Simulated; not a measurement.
Starting geometry of a relaxation: C2H8Ge2 (intended: SMILES [GeH3]/[CH]=[CH]/[GeH3]), force-field geometry of the drawing.

```xyz
12

Ge     2.3167     0.2849    -0.0593
C      0.4395     0.1947    -0.4661
C     -0.4369    -0.1929     0.4613
Ge    -2.3154    -0.2846     0.0586
H      2.8196    -1.1198     0.3604
H      3.0935     0.7620    -1.3128
H      2.5429     1.2842     1.1038
H      0.1061     0.4646    -1.4630
H     -0.1018    -0.4625     1.4579
H     -3.0900     0.6656     1.0069
H     -2.8134    -1.7379     0.2637
H     -2.5609     0.1417    -1.4115
```
Charge 0, spin multiplicity 1.

Problem. What does the optimisation end at, by PBE/def2-TZVP, restricted as run?

Solution. After 7 energy evaluations the energy has fallen by 5.46 kJ/mol and the intended bonds are there. The end point (Cs): first-order saddle, 111i cm⁻¹. The lowest imaginary mode moves mainly H6, H7, H5, H9, H8. The symmetry of the start probably held the run here.
Pushed off the saddle, the structure relaxes by a further 4.26 kJ/mol and now the bonds are those of the previous point (now against before: another conformation, C–C–Ge–H torsions 0/120° against 0/60/120/180°). The end point (C2h): minimum.

Final geometry:
```xyz
12

Ge     2.3718     0.3280    -0.0459
C      0.4418     0.3402    -0.3725
C     -0.4417    -0.3402     0.3722
Ge    -2.3718    -0.3278     0.0461
H      2.6600    -0.5771     1.1758
H      3.1289    -0.2124    -1.2853
H      2.8836     1.7631     0.2365
H      0.0845     0.9440    -1.2163
H     -0.0845    -0.9440     1.2160
H     -3.1283     0.2140     1.2851
H     -2.8842    -1.7630    -0.2349
H     -2.6602     0.5763    -1.1763
```

Bonds are judged by distance (1.2 times the sum of covalent radii, 1.32 for bridging hydrogen, 1.5 where pieces are held stiffly; atoms across a flat four-ring of two O, N, S or halogen bridges, and doubly bridged s-block atoms, are not joined).
